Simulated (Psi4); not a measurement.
HClF₂OSi (SMILES O[Si](F)(F)Cl), singlet, geometry from GFN2-xTB.

Here is a job for Psi4.
```
memory 2 GB

molecule mol {
0 1
  O     1.637758   -0.461005   -0.443170
  Si    0.120506   -0.269715    0.022409
  F    -0.061356   -0.770156    1.525323
  F    -0.684548   -1.335858   -0.827396
  Cl   -0.615428    1.553356   -0.174176
  H     2.386253    0.011123   -0.088718
}

set basis def2-svp
set reference rhf
set freeze_core true

energy('qcisd(t)')
print_variables()
```

### Question
What does this run give for the number of basis functions, nuclear repulsion energy, total energy, MP2 correlation energy?

### Answer

```json
{
  "number_of_basis_functions": "83",
  "nuclear_repulsion_energy": "323.5893 Eh",
  "total_energy": "-1023.3374 Eh",
  "MP2 correlation energy": "-0.7737 Eh"
}
```
